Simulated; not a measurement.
```yaml
crystal:
  periodic: [false, false, false]
  atoms:
    - {symbol: Cd, position_ang: [-1.145846, -0.998851, -0.612079]}
    - {symbol: Cd, position_ang: [2.398674, 0.745314, -0.757257]}
    - {symbol: Cd, position_ang: [-0.322937, 2.224259, 0.145782]}
    - {symbol: Cd, position_ang: [-3.152078, -0.392891, 1.417342]}
    - {symbol: Cd, position_ang: [2.610461, -1.786728, -2.045230]}
    - {symbol: Cd, position_ang: [0.004271, 0.274315, 2.913859]}
    - {symbol: O, position_ang: [0.451968, -2.388283, -0.809953]}
    - {symbol: O, position_ang: [1.149587, -1.974884, 0.355516]}
    - {symbol: O, position_ang: [-2.259011, 1.536108, 0.118847]}
    - {symbol: O, position_ang: [-2.106293, 0.799346, -1.124036]}
    - {symbol: O, position_ang: [1.567957, 2.579392, -0.171313]}
    - {symbol: O, position_ang: [0.803246, -0.617080, 0.568534]}
basis:
  gaussian: {orbitals: def2-TZVP, initial_orbitals: start.molden}
total_charge: -1
magnetization: {spin_polarized: true, initial_magnetization: 1}
hamiltonian: {xc: pbe0, dispersion: d4}
scf: {omitted_lower_state_checks: [starts]}
output: {orbitals: {seedname: orbitals}}
```

The file start.molden holds the orbitals of an earlier run on this structure, at another level or in another basis.

```sh
$ dft run in.yaml --threads 4 --pin off --events-out ev --progress --plain --max-ram 6963MiB
```

(1) Does this run fit into the memory that it is given?

Results:

(1) No. It has 426 basis functions, and the program plans for 8 GiB where 7 GiB are given.

Cost: the PBE0-D4/def2-TZVP single point behind this (12 atoms in its input) lasted 3.5 s of wall time on 4 threads of AMD EPYC 9R45. The host was shared, so the time is rough. The program was a development build.
